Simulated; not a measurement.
Al2+, configuration [Ne] 3s0.5 4f0.5 (fractional occupations, a model configuration).

Method: Dirac Kohn-Sham, PBE, spin-unpolarised, spherical densities, finite nucleus; open shells fill j = l - 1/2 first; Fermi nuclear charge, rms radius 3.061 fm; computed with a radial shooting solver on a logarithmic mesh with Libxc functionals.

Energy parts (eV):
| part | energy |
|---|---|
| total | -6568.769 |
| kinetic | 6584.236 |
| electron-nucleus | -15451.854 |
| Hartree | 2785.296 |
| exchange-correlation | -486.446 |

Orbitals (lengths in bohr, moments of r in powers of bohr):
1s1/2: occ. 2; eigenvalue (eV) -1536.936; <1/r> 12.63; small-component weight 2.11e-03
2s1/2: occ. 2; eigenvalue (eV) -133.2230; <1/r> 2.347; small-component weight 2.88e-04
2p1/2: occ. 2; eigenvalue (eV) -95.0157; <1/r> 2.226; small-component weight 2.66e-04
2p3/2: occ. 4; eigenvalue (eV) -94.5704; <1/r> 2.216; small-component weight 2.65e-04
3s1/2: occ. 0.5; eigenvalue (eV) -26.2341; <1/r> 0.6394; small-component weight 4.50e-05
4f5/2: occ. 0.5; eigenvalue (eV) -5.4583; <1/r> 0.1696; small-component weight 6.13e-06
4f7/2: occ. 0; eigenvalue (eV) -5.4582; <1/r> 0.1696; small-component weight 6.13e-06

The highest occupied level is 4f5/2 at -5.458 eV. Summed over all electrons, <r^2> = 30.57 bohr^2, which gives a Langevin (diamagnetic) susceptibility term of -24.2 x 10^-6 cm^3/mol.

Timing: the run behind this needed 0.06 s of wall time on one thread (processor not recorded).
